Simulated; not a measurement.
Reactions of `[GaH2][CH]1BO1`.

Program: an electronic-structure code. Geometries: PBE0-D4/def2-TZVP. ΔE: electronic, gas phase. CCSD(T)/CBS is the MP2 limit (def2-TZVPP, def2-QZVPP) plus CCSD(T) − MP2 in def2-TZVPP, frozen cores. This one scheme is used for every species. Functionals use def2-TZVPP. B3LYP here is the variant with VWN-RPA as its local correlation; programs differ in this. For As, Br, Ga outer-core shells are correlated without core-valence functions, which leaves a few kJ/mol of doubt a bond. Scalar relativity is left out up to krypton. Each species was taken in one conformer, which may not be the lowest. Close contacts that the SMILES don't draw, and that count in the energies: Ga···O 2.21 Å in `OB[NH][GaH2]`; O···Ga 2.13 Å in `B[CH]([GaH2])CO`.

| reaction | B3LYP-D4 (kJ/mol) | PBE0-D4 (kJ/mol) | r2SCAN-D4 (kJ/mol) | CCSD/CBS(def2) (kJ/mol) |
| --- | --- | --- | --- | --- |
| `[GaH2][CH]1BO1` + `F[SiH2]N[SiH3]` → `F[SiH2][N]([SiH3])[GaH2]` + `B1CO1` | -68 | -66 | -66 | -69 |
| `[GaH2][CH]1BO1` + `[SiH3]N[SiH3]` → `[SiH3][N]([SiH3])[GaH2]` + `B1CO1` | -70 | -68 | -68 | -71 |
| `[GaH2][CH]1BO1` + `NBO` → `OB[NH][GaH2]` + `B1CO1` | -37 | -38 | -42 | -44 |
| `[GaH2][CH]1BO1` + `BCCO` → `B[CH]([GaH2])CO` + `B1CO1` | -74 | -79 | -81 | -76 |
| `[GaH2][CH]1BO1` + `[AsH3]` → `[GaH2][AsH2]` + `B1CO1` | -69 | -73 | -68 | -68 |
| `[GaH2][CH]1BO1` + `BN` → `B[NH][GaH2]` + `B1CO1` | -45 | -42 | -43 | -49 |
| `[GaH2][CH]1BO1` + HBr → `BrC1BO1` + `[GaH3]` | 45 | 45 | 47 | 53 |

Task: Give the CCSD(T)/CBS values in the same order. (Estimate.)

Result: the program gave: -70, -72, -44, -81, -66, -47, 54 kJ/mol.

Largest T1 diagnostic: 0.016, for `B1CO1`.

Wall-clock times of runs on species here (2 to 13 atoms): PBE0-D4/def2-TZVPP single point (17 runs), 0.35 to 13 s each on 2 to 4 threads, plus one NVIDIA H100 GPU for 2 of the runs; PBE0-D4/def2-TZVP vibrational analysis (15 runs), 3.5 s to 2.8 min each on 2 to 4 threads, plus one NVIDIA H100 GPU for one of the runs. They ran on various AMD EPYC, Arm Neoverse and Intel Xeon processors (where recorded). Some hosts and some GPUs were shared with other jobs. The program was a development build.
